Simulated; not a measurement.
Consider the redistribution: `BO[SiH](C)Br` + `[CH3][ZnH]` → `BO[SiH](C)C` + `[ZnH][Br]`.

Calculated with an electronic-structure code (gas phase, PBE0-D4/def2-TZVP geometries, no zero-point term in ΔE). CBS: MP2 limit from def2 TZ/QZ plus the TZ coupled-cluster correction, frozen cores. Functionals use def2-TZVPP. B3LYP here is the variant with VWN-RPA as its local correlation; programs differ in this. For Br outer-core shells are correlated without core-valence functions, which leaves a few kJ/mol of doubt a bond. Scalar relativity is left out up to krypton. Each species was taken in one conformer, which may not be the lowest.

Task: Is it downhill or uphill in electronic energy at CCSD(T)/CBS, and by how much? (Best estimate.)

Result: The calculation gave: Downhill: ΔE = -74.3 kJ/mol.

Task: What do these levels give: PBE-D4, PBE, B3LYP, MP2/def2-TZVPP, MP2/def2-QZVPP, CCSD/CBS(def2)? (An estimate is asked.)

Result: the program gave: PBE-D4 -65.2, PBE -66.1, B3LYP -74.7, MP2/def2-TZVPP -64.7, MP2/def2-QZVPP -66.3, CCSD/CBS(def2) -78.3 kJ/mol.

Largest T1 diagnostic among the species: 0.014.

From PBE to PBE0 (25 % exact exchange), in def2-TZVPP and without D4, ΔE moves by −8.2 kJ/mol. In def2-TZVPP, CCSD(T) changes the Hartree–Fock value by +29.4 kJ/mol (the triples alone add +4.1 kJ/mol) and MP2 changes it by +36.9 kJ/mol.

Wall-clock times of runs on species here (3 to 14 atoms): PBE-D4/def2-TZVPP single point (4 runs), 0.9 to 3.2 s each on 2 to 4 threads; CCSD(T)/def2-TZVPP single point (2 runs), 3 to 4.8 min each on 4 threads. They ran on various Arm Neoverse and Intel Xeon processors (where recorded). Some hosts were shared, and the program was a development build.
